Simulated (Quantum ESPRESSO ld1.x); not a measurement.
The mean radii <r> (bohr) of the occupied orbitals of an atom or ion are listed with their occupations. All-electron calculation, Dirac Kohn-Sham, BP86, spin-unpolarised, spherical densities, point nucleus. Program: ld1.x of Quantum ESPRESSO 7.5.

| orbital | occ. | <r> |
|---|---|---|
| 1s1/2 | 2 | 0.01196 |
| 2s1/2 | 2 | 0.04936 |
| 2p1/2 | 2 | 0.03948 |
| 2p3/2 | 4 | 0.05089 |
| 3s1/2 | 2 | 0.1292 |
| 3p1/2 | 2 | 0.1208 |
| 3p3/2 | 4 | 0.1412 |
| 3d3/2 | 4 | 0.1211 |
| 3d5/2 | 6 | 0.1270 |
| 4s1/2 | 2 | 0.2787 |
| 4p1/2 | 2 | 0.2759 |
| 4p3/2 | 4 | 0.3147 |
| 4d3/2 | 4 | 0.3084 |
| 4d5/2 | 6 | 0.3195 |
| 4f5/2 | 6 | 0.3022 |
| 4f7/2 | 8 | 0.3075 |
| 5s1/2 | 2 | 0.5663 |
| 5p1/2 | 2 | 0.5836 |
| 5p3/2 | 4 | 0.6646 |
| 5d3/2 | 4 | 0.7251 |
| 5d5/2 | 6 | 0.7523 |
| 6s1/2 | 2 | 1.224 |
| 6p1/2 | 2 | 1.345 |
| 6p3/2 | 4 | 1.572 |
| 5f5/2 | 4.28571 | 1.014 |
| 5f7/2 | 5.71429 | 1.041 |
| 6f5/2 | 0.428571 | 4.388 |
| 6f7/2 | 0.571429 | 4.430 |

Name the element and its charge. Open shells, if any, are shared by 2j + 1.

Answer. Z = 100, fermium, charge +3: Fm3+ in [Rn] 5f10 6f1. The 1s radius gives Z: for a bare nucleus <r> = (2 gamma + 1)/(2Z) with gamma = sqrt(1 - (Z/c)^2), 0.01184 bohr for Z = 100, and screening makes it slightly larger (0.01196 here). The occupations add up to 97, and the charge is Z minus that.

Timing: the calculation behind this needed 0.89 s of wall time on one thread (processor not recorded).
